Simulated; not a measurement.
Z-matrix (Å, degrees):
```
C
F 1 1.328
F 1 1.330 2 108.3
F 1 1.329 2 108.7 3 -117.5
C 1 1.541 2 109.6 3 122.8
C 5 1.390 1 118.7 2 -120.5
O 5 1.258 1 112.5 2 59.5
C 6 1.390 5 123.6 1 -180.0
H 6 1.078 5 118.2 1 0.0
In 7 2.109 5 125.6 1 -180.0
O 8 1.258 6 128.8 5 -0.0
C 8 1.541 6 118.7 5 180.0
F 10 1.924 7 109.5 5 109.7
F 10 1.924 7 109.5 5 -109.8
F 12 1.328 8 109.6 6 120.5
F 12 1.330 8 112.3 6 0.0
F 12 1.329 8 109.6 6 -120.4
```

Total charge 0; spin multiplicity 1. In takes the def2 core potential.

Task: List the PBE0/def2-TZVPP orbital energies in eV. (Best estimate.)

Result: The calculation gave: Occupied: -676.03, -676.03, -675.91, -675.91, -675.91, -675.91, -672.95, -672.95, -525.00, -525.00, -286.03, -286.03, -282.81, -282.81, -279.87, -129.65, -86.13, -85.98, -85.90, -37.93, -37.93, -35.45, -35.45, -35.37, -35.37, -31.72, -31.66, -31.58, -31.35, -24.14, -23.23, -22.76, -22.70, -22.59, -22.52, -22.12, -21.32, -19.59, -18.82, -17.95, -17.84, -17.82, -17.79, -16.94, -16.58, -15.62, -14.81, -14.56, -14.44, -14.27, -14.21, -13.99, -13.57, -13.44, -13.36, -13.04, -12.81, -12.81, -12.71, -12.69, -12.60, -12.45, -11.67, -11.30, -11.18, -10.91, -10.85, -10.60, -9.74, -8.96. Lowest empty: -3.74, -2.40, -0.04, 0.18, 0.66, 0.99, 1.84, 2.39.
